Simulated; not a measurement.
By single points with B3LYP-D3(BJ)/def2-SVP it is the lowest of the spin states computed. This state lies 0.35 eV below the broken-symmetry singlet at the restricted geometry. def2 core potentials replace the inner electrons of Sn. The geometry has D3d symmetry (within 0.05 Å) and had no frequency check at the DFT level, so a distortion to lower symmetry isn't ruled out.

B3LYP has the VWN-RPA correlation part, as in Gaussian. 

# neutral split-vacancy SnV centre in an H-ended diamond cluster, multiplicity 3 (charge 0, multiplicity 3)

These are B3LYP-D3(BJ)/def2-SVP // PBE-D3(BJ)/def2-SVP in values and carry that method's errors.

The highest occupied spin orbital is -4.32 eV and the dipole moment is 0.01 D. The total energy is -1146.2970 Ha and the cost is roughly 7 core-minutes.

```xyz
55

C     -1.4725    -1.4744     0.7455
C     -1.4736     0.7458    -1.4730
C     -0.7473     1.4730     1.4744
C      0.7471    -1.4722    -1.4737
C      1.4744    -0.7467     1.4739
C      1.4732     1.4750    -0.7460
C     -2.3593    -0.4482     1.4591
C     -2.3602     1.4582    -0.4459
C     -1.4601     0.4448     2.3596
C     -1.4610     2.3587     0.4471
C     -0.4452    -2.3603     1.4584
C     -0.4470     1.4599    -2.3588
C      0.4469    -1.4605     2.3593
C      0.4452     2.3605    -1.4589
C      1.4608    -2.3586    -0.4472
C      1.4599    -0.4446    -2.3596
C      2.3606    -1.4588     0.4460
C      2.3597     0.4482    -1.4594
C     -3.1577     0.4423     0.4442
C     -0.4445    -0.4459     3.1571
C     -0.4462     3.1574    -0.4435
C      0.4459    -3.1572     0.4429
C      0.4442     0.4456    -3.1569
C      3.1577    -0.4424    -0.4441
H     -1.9775    -1.9795    -0.0986
H     -1.9781    -0.0983    -1.9786
H      0.0955     1.9790     1.9805
H     -0.0971    -1.9769    -1.9786
H      1.9798     0.0964     1.9802
H      1.9788     1.9809     0.0971
H     -3.1174    -0.9585     2.1045
H     -3.1189     2.1035    -0.9553
H     -2.1060     0.9532     3.1185
H     -2.1071     3.1169     0.9564
H     -0.9542    -3.1196     2.1031
H     -0.9568     2.1051    -3.1172
H      0.9559    -2.1062     3.1179
H      0.9537     3.1195    -2.1045
H      2.1066    -3.1167    -0.9571
H      2.1055    -0.9536    -3.1184
H      3.1198    -2.1042     0.9544
H      3.1183     0.9577    -2.1047
H     -3.7473    -0.2238    -0.2222
H     -3.8962     1.0292     1.0320
H      0.2211     0.2204     3.7474
H     -1.0320    -1.0339     3.8948
H      0.2192     3.7480     0.2227
H     -1.0343     3.8951    -1.0312
H     -0.2200    -3.7467    -0.2237
H      1.0335    -3.8954     1.0301
H     -0.2215    -0.2208    -3.7469
H      1.0311     1.0338    -3.8950
H      3.7466     0.2240     0.2225
H      3.8965    -1.0290    -1.0315
Sn     0.0013     0.0010     0.0012
```
Charge 0, spin multiplicity 3.
